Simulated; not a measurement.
Coulomb parameter of the 6d shell of neutral bohrium in the model configuration [Rn] 5f14 6d3 7s2 7p2, as a second difference U = [E(n + 0.5) + E(n - 0.5) - 2 E(n)] / (0.5)^2 with all orbitals relaxed. "Bare": the charge of the atom changes with n. "Screened": the 7p shell takes up the change at fixed total charge, which measures U(6d,6d) + U(7p,7p) - 2 U(6d,7p). All-electron calculation, scalar-relativistic Kohn-Sham, PBE, spin-unpolarised, spherical densities, point nucleus. Program: a radial shooting solver on a logarithmic mesh with Libxc functionals.

| case | configuration | E - E(n) (eV) |
|---|---|---|
| start | [Rn] 5f14 6d3 7s2 7p2 | 0.000 |
| bare +0.5 | [Rn] 5f14 6d3.5 7s2 7p2 | -3.782 |
| bare -0.5 | [Rn] 5f14 6d2.5 7s2 7p2 | 5.784 |
| screened +0.5 | [Rn] 5f14 6d3.5 7s2 7p1.5 | -3.010 |
| screened -0.5 | [Rn] 5f14 6d2.5 7s2 7p2.5 | 3.412 |

U(bare) = 8.010 eV, U(screened by 7p) = 1.610 eV, against the Slater integral F0(6d,6d) = 12.311 eV with frozen orbitals. The step up makes a negative ion, whose loosely bound charge lowers the bare value.

Timing: 5 timed runs behind this took 0.28 to 0.3 s of wall time each (median 0.29 s), on one thread (processor not recorded).
